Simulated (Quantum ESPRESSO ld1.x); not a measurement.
Input (ld1.x (Quantum ESPRESSO 7.5)):

```
 &input
    zed=90.0,
    iswitch=1,
    rel=1,
    lsd=1,
    dft='PZ',
    config='[Rn] 6d1 7s2 6f1',
    dx=0.01,
    rmax=200,
    verbosity='high',
    prefix='ld1',
    max_out_wfc=37,
    file_charge='ld1.rho',
 /
```

Command: `OMP_NUM_THREADS=1 ld1.x < ld1.in > ld1.out`

Standard output:

```
     Program LD1 v.7.5 starts

     --------------------------- All-electron run ----------------------------

     scalar relativistic calculation

     atomic number is 90.00
     dft =PZ   lsd =1 sic =0 latt =0  beta=0.20 tr2=1.0E-14
     Exchange-correlation= PZ
                           (   1   1   0   0   0   0   0)
     mesh =1781 r(mesh) = 200.37494 a.u. xmin = -8.00 dx = 0.01000
     1 Ry =  13.60569312 eV, c = 137.03599908

     n l     nl                  e(Ry)          e(Ha)          e(eV)
     1 0     1S 1( 1.00)   -8083.900430671   -4041.950215336-109987.0684965
     2 0     2S 1( 1.00)   -1499.458222842    -749.729111421 -20401.1684307
     2 1     2P 1( 3.00)   -1254.754364711    -627.377182356 -17071.8028310
     3 0     3S 1( 1.00)    -376.099637512    -188.049818756  -5117.0962517
     3 1     3P 1( 3.00)    -307.821682039    -153.910841019  -4188.1273424
     4 0     4S 1( 1.00)     -94.808900354     -47.404450177  -1289.9408035
     4 1     4P 1( 3.00)     -72.492098938     -36.246049469   -986.3052520
     3 2     3D 1( 5.00)    -246.654654838    -123.327327419  -3355.9075411
     5 0     5S 1( 1.00)     -21.241198367     -10.620599183   -289.0012265
     5 1     5P 1( 3.00)     -14.418936466      -7.209468233   -196.1796247
     4 2     4D 1( 5.00)     -49.395659224     -24.697829612   -672.0621810
     6 0     6S 1( 1.00)      -3.805546675      -1.902773337    -51.7771002
     5 2     5D 1( 5.00)      -7.099664958      -3.549832479    -96.5958627
     4 3     4F 1( 7.00)     -24.649598410     -12.324799205   -335.3748716
     6 1     6P 1( 3.00)      -2.130772046      -1.065386023    -28.9906306
     6 2     6D 1( 1.00)      -0.584117634      -0.292058817     -7.9473253
     7 0     7S 1( 1.00)      -0.626821672      -0.313410836     -8.5283433
     6 3     6F 1( 1.00)      -0.032710928      -0.016355464     -0.4450548
     1 0     1S 2( 1.00)   -8083.900464710   -4041.950232355-109987.0689597
     2 0     2S 2( 1.00)   -1499.457079784    -749.728539892 -20401.1528786
     2 1     2P 2( 3.00)   -1254.753385773    -627.376692887 -17071.7895119
     3 0     3S 2( 1.00)    -376.099012616    -188.049506308  -5117.0877495
     3 1     3P 2( 3.00)    -307.821028515    -153.910514257  -4188.1184508
     4 0     4S 2( 1.00)     -94.807820444     -47.403910222  -1289.9261106
     4 1     4P 2( 3.00)     -72.491016858     -36.245508429   -986.2905295
     3 2     3D 2( 5.00)    -246.653746517    -123.326873258  -3355.8951827
     5 0     5S 2( 1.00)     -21.237864771     -10.618932385   -288.9558707
     5 1     5P 2( 3.00)     -14.415639505      -7.207819753   -196.1347673
     4 2     4D 2( 5.00)     -49.394408462     -24.697204231   -672.0451635
     6 0     6S 2( 1.00)      -3.790650585      -1.895325292    -51.5744286
     5 2     5D 2( 5.00)      -7.095966560      -3.547983280    -96.5455434
     4 3     4F 2( 7.00)     -24.648275646     -12.324137823   -335.3568744
     6 1     6P 2( 3.00)      -2.106746947      -1.053373473    -28.6637524
     6 2     6D 2( 0.00)      -0.553125100      -0.276562550     -7.5256504
     7 0     7S 2( 1.00)      -0.602183129      -0.301091565     -8.1931189
     6 3     6F 2( 0.00)      -0.021535222      -0.010767611     -0.2930016

     final scf error:  3.0E-15 reached in  34 iterations

     Etot =  -52868.151294 Ry,  -26434.075647 Ha, -719307.842491 eV
     Total magnetization:    2.00 Bohr mag.

     Ekin =   61681.404251 Ry,   30840.702126 Ha,  839218.257638 eV
     Encl = -133379.751333 Ry,  -66689.875666 Ha,-1814723.965454 eV
     Eh   =   19710.197991 Ry,    9855.098995 Ha,  268170.905255 eV
     Exc  =    -880.002204 Ry,    -440.001102 Ha,  -11973.039929 eV

     normalization and overlap integrals

     s(1S/1S) =  1.000000  <r> =   0.0141  <r2> =    0.0003  r(max) =   0.0085
     s(1S/2S) = -0.051272
     s(1S/3S) = -0.022436
     s(1S/4S) = -0.011361
     s(1S/5S) = -0.005641
     s(1S/6S) = -0.002546
     s(1S/7S) = -0.000997
     s(2S/2S) =  1.000000  <r> =   0.0592  <r2> =    0.0042  r(max) =   0.0498
     s(2S/3S) = -0.014722
     s(2S/4S) = -0.007088
     s(2S/5S) = -0.003478
     s(2S/6S) = -0.001566
     s(2S/7S) = -0.000613
     s(2P/2P) =  1.000000  <r> =   0.0549  <r2> =    0.0037  r(max) =   0.0424
     s(2P/3P) = -0.011162
     s(2P/4P) = -0.005118
     s(2P/5P) = -0.002397
     s(2P/6P) = -0.000982
     s(3S/3S) =  1.000000  <r> =   0.1528  <r2> =    0.0267  r(max) =   0.1409
     s(3S/4S) = -0.005253
     s(3S/5S) = -0.002478
     s(3S/6S) = -0.001106
     s(3S/7S) = -0.000432
     s(3P/3P) =  1.000000  <r> =   0.1566  <r2> =    0.0285  r(max) =   0.1437
     s(3P/4P) = -0.004328
     s(3P/5P) = -0.001949
     s(3P/6P) = -0.000793
     s(4S/4S) =  1.000000  <r> =   0.3318  <r2> =    0.1242  r(max) =   0.3135
     s(4S/5S) = -0.001803
     s(4S/6S) = -0.000784
     s(4S/7S) = -0.000305
     s(4P/4P) =  1.000000  <r> =   0.3567  <r2> =    0.1445  r(max) =   0.3363
     s(4P/5P) = -0.001448
     s(4P/6P) = -0.000575
     s(3D/3D) =  1.000000  <r> =   0.1422  <r2> =    0.0236  r(max) =   0.1177
     s(3D/4D) = -0.003182
     s(3D/5D) = -0.001258
     s(3D/6D) = -0.000379
     s(5S/5S) =  1.000000  <r> =   0.6967  <r2> =    0.5425  r(max) =   0.6572
     s(5S/6S) = -0.000512
     s(5S/7S) = -0.000196
     s(5P/5P) =  1.000000  <r> =   0.7847  <r2> =    0.6911  r(max) =   0.7336
     s(5P/6P) = -0.000367
     s(4D/4D) =  1.000000  <r> =   0.3709  <r2> =    0.1583  r(max) =   0.3397
     s(4D/5D) = -0.001041
     s(4D/6D) = -0.000308
     s(6S/6S) =  1.000000  <r> =   1.5291  <r2> =    2.6087  r(max) =   1.4052
     s(6S/7S) = -0.000110
     s(5D/5D) =  1.000000  <r> =   0.9291  <r2> =    0.9804  r(max) =   0.8354
     s(5D/6D) = -0.000187
     s(4F/4F) =  1.000000  <r> =   0.3703  <r2> =    0.1610  r(max) =   0.2953
     s(4F/6F) = -0.000018
     s(6P/6P) =  1.000000  <r> =   1.8635  <r2> =    3.8970  r(max) =   1.6656
     s(6D/6D) =  1.000000  <r> =   2.8453  <r2> =    9.2968  r(max) =   2.3636
     s(7S/7S) =  1.000000  <r> =   3.6902  <r2> =   15.2001  r(max) =   3.3207
     s(6F/6F) =  1.000000  <r> =  15.7448  <r2> =  275.3750  r(max) =  14.7345
     s(1S/1S) =  1.000000  <r> =   0.0141  <r2> =    0.0003  r(max) =   0.0085
     s(1S/2S) = -0.051272
     s(1S/3S) = -0.022436
     s(1S/4S) = -0.011361
     s(1S/5S) = -0.005641
     s(1S/6S) = -0.002553
     s(1S/7S) = -0.000980
     s(2S/2S) =  1.000000  <r> =   0.0592  <r2> =    0.0042  r(max) =   0.0498
     s(2S/3S) = -0.014722
     s(2S/4S) = -0.007088
     s(2S/5S) = -0.003478
     s(2S/6S) = -0.001570
     s(2S/7S) = -0.000603
     s(2P/2P) =  1.000000  <r> =   0.0549  <r2> =    0.0037  r(max) =   0.0424
     s(2P/3P) = -0.011162
     s(2P/4P) = -0.005118
     s(2P/5P) = -0.002397
     s(2P/6P) = -0.000987
     s(3S/3S) =  1.000000  <r> =   0.1528  <r2> =    0.0267  r(max) =   0.1409
     s(3S/4S) = -0.005253
     s(3S/5S) = -0.002478
     s(3S/6S) = -0.001109
     s(3S/7S) = -0.000425
     s(3P/3P) =  1.000000  <r> =   0.1566  <r2> =    0.0285  r(max) =   0.1437
     s(3P/4P) = -0.004328
     s(3P/5P) = -0.001949
     s(3P/6P) = -0.000796
     s(4S/4S) =  1.000000  <r> =   0.3318  <r2> =    0.1242  r(max) =   0.3135
     s(4S/5S) = -0.001803
     s(4S/6S) = -0.000787
     s(4S/7S) = -0.000300
     s(4P/4P) =  1.000000  <r> =   0.3567  <r2> =    0.1445  r(max) =   0.3363
     s(4P/5P) = -0.001448
     s(4P/6P) = -0.000578
     s(3D/3D) =  1.000000  <r> =   0.1422  <r2> =    0.0236  r(max) =   0.1177
     s(3D/4D) = -0.003182
     s(3D/5D) = -0.001259
     s(3D/6D) = -0.000378
     s(5S/5S) =  1.000000  <r> =   0.6967  <r2> =    0.5425  r(max) =   0.6572
     s(5S/6S) = -0.000513
     s(5S/7S) = -0.000193
     s(5P/5P) =  1.000000  <r> =   0.7847  <r2> =    0.6910  r(max) =   0.7336
     s(5P/6P) = -0.000368
     s(4D/4D) =  1.000000  <r> =   0.3709  <r2> =    0.1583  r(max) =   0.3397
     s(4D/5D) = -0.001041
     s(4D/6D) = -0.000307
     s(6S/6S) =  1.000000  <r> =   1.5261  <r2> =    2.5980  r(max) =   1.4052
     s(6S/7S) = -0.000108
     s(5D/5D) =  1.000000  <r> =   0.9289  <r2> =    0.9797  r(max) =   0.8354
     s(5D/6D) = -0.000186
     s(4F/4F) =  1.000000  <r> =   0.3703  <r2> =    0.1610  r(max) =   0.2953
     s(4F/6F) = -0.000016
     s(6P/6P) =  1.000000  <r> =   1.8583  <r2> =    3.8761  r(max) =   1.6656
     s(6D/6D) =  1.000000  <r> =   2.8643  <r2> =    9.4488  r(max) =   2.3636
     s(7S/7S) =  1.000000  <r> =   3.7267  <r2> =   15.5085  r(max) =   3.3541
     s(6F/6F) =  1.000000  <r> =  17.0491  <r2> =  325.5169  r(max) =  15.8029

     ------------------------ End of All-electron run ------------------------
```

Run on one thread of a shared host, so times are rough (Intel(R) Xeon(R) Processor @ 2.60GHz): 1.1 s of CPU time, 1.1 s wall, 34 iterations on 1781 mesh points.
